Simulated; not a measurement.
CH7BOSi can be A, `BC[SiH2]O`, or B, `BOC[SiH3]`.

Computed with an electronic-structure code on PBE0-D4/def2-TZVP structures; ΔE is electronic, products minus reactants. CCSD(T)/CBS adds triple-zeta CCSD(T) − MP2 to the extrapolated MP2 energy (def2 sets, frozen cores). Functionals use def2-TZVPP. B3LYP here is the variant with VWN-RPA as its local correlation; programs differ in this. One conformer a species, not always the lowest.

Q: Which is lower in electronic energy at CCSD(T)/CBS, and by how much? (An estimate is asked.)

A: Computed: A, by 18.3 kcal/mol.

Q: Give E(B) − E(A) in kcal/mol with LDA (SPW92), BLYP-D4, PBE-D4, r2SCAN-D4, B2PLYP, HF/def2-TZVPP, B3LYP. (Estimate.)

A: Computed: LDA (SPW92) 14.1, BLYP-D4 13.5, PBE-D4 15.0, r2SCAN-D4 17.9, B2PLYP 16.5, HF/def2-TZVPP 17.1, B3LYP 15.0. None reverses the order clearly.

Q: Does the order hold for the free energy at 298.15 K (harmonic terms from PBE0-D4)? (An estimate is asked.)

A: Computed: Yes: G(B) − G(A) = +18.4 kcal/mol, for one conformer each.

Largest T1 diagnostic: 0.014.

Leaving LDA and LC-ωPBE aside and taking each functional with its dispersion term where it has one, the values, not all of them listed here, spread over 5.4 kcal/mol, from BLYP-D4 to r2SCAN0-D4. LDA lies −0.8 kcal/mol from PBE without D4. From BLYP to BHLYP (50 % exact exchange), in def2-TZVPP and without D4, E(B) − E(A) moves by +3.4 kcal/mol.

Wall-clock times of runs on species here (11 atoms): BLYP-D4/def2-TZVPP single point (2 runs), 2.3 to 2.8 s each; PBE0-D4/def2-TZVPP single point (2 runs), 3 to 3.6 s each; r2SCAN0-D4/def2-TZVPP single point (2 runs), 4.6 to 6.5 s each; CCSD(T)/def2-TZVPP single point (2 runs), 4.8 to 7.7 min each. They ran on 2 threads of AMD EPYC 7B13 or Arm Neoverse V1. The hosts were shared with other jobs. The program was a development build.
